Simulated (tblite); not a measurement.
C7H7FN (doublet state).
SMILES with atom numbers: `[CH3:1][C@@H:2]1[CH2:3][CH:4][C:5]([C:6]#[N:7])=[C:8]1[F:9]` (hydrogens: H10, H11, H12 on C1; H13 on C2; H14, H15 on C3; H16 on C4)

The geometry is computed with GFN2-xTB (gas phase). This method treats the open shell by occupation alone, without spin polarisation.

Problem. Give the optimised bond lengths and angles.

Solution. 
```tsv
bond	length (bohr)
C1–C2	2.898
C2–C3	2.918
C3–C4	2.818
C4–C5	2.620
C5–C6	2.667
C6≡N7	2.164
C5=C8	2.620
C8–F9	2.523
C2–C8	2.823
C1–H10, C1–H11, C1–H12	2.055
C2–H13	2.073
C3–H14	2.067
C3–H15	2.067
C4–H16	2.027
```

Bonds in one row agree within 0.02 bohr and their mean is given. A selection of angles:
```tsv
angle	degrees
C1–C2–C3	113.3
C1–C2–C8	111.8
C3–C2–C8	102.5
C2–C3–C4	105.4
C3–C4–C5	110.5
C4–C5–C6	125.1
C4–C5–C8	109.4
C6–C5–C8	125.5
C5–C6–N7	179.6
C5–C8–F9	126.1
C2–C8–C5	112.3
C2–C8–F9	121.5
```

Dihedral angles: C1–C2–C3–C4 -119° (anticlinal); C2–C3–C4–C5 -1° (synperiplanar); C3–C4–C5–C6 180° (antiperiplanar); C4–C5–C8–F9 -179° (antiperiplanar); C1–C2–C8–C5 120° (anticlinal).

Of the pairs four or more bonds apart, F9···H11 is among the closest relative to their van der Waals radii: 2.80 Å, 105 % of the sum of Bondi's values. C4 (carbon bonded to 2 C and H) is planar (angles 125.6°, 123.9° and 110.5°, sum 360.0°, 0.00 Å off the plane of its three neighbours). The 7 C–C bonds span 1.386 Å (C5=C8, drawn double in one of several resonance forms) to 1.544 Å (C2–C3, drawn single), a spread of 0.158 Å. C8 (carbon bonded to 2 C and F) is planar (angles 126.1°, 121.5° and 112.3°, sum 360.0°, 0.00 Å off the plane of its three neighbours). C5 (carbon bonded to 3 C) is planar (angles 125.5°, 125.1° and 109.4°, sum 360.0°, 0.00 Å off the plane of its three neighbours). The 5-membered ring C2–C3–C4–C5–C8 has internal angles of 102.5° to 112.3° (sum 540°, against 540° for a flat polygon); it is planar, 0.01 Å rms from its mean plane, widest ring torsion 2°.

Point group: C1 (no symmetry element, even within 0.4 Å). Its GFN2-xTB frequencies are all real (lowest 63 cm⁻¹).

Wall time of the runs with 16 atoms in the input: GFN2-xTB geometry optimisation, 0.44 s; GFN2-xTB harmonic vibrations run, 0.45 s. They ran on one thread of Arm Neoverse V2. Each time covers all that its run computed. The hosts were shared with other jobs, which can slow a run.
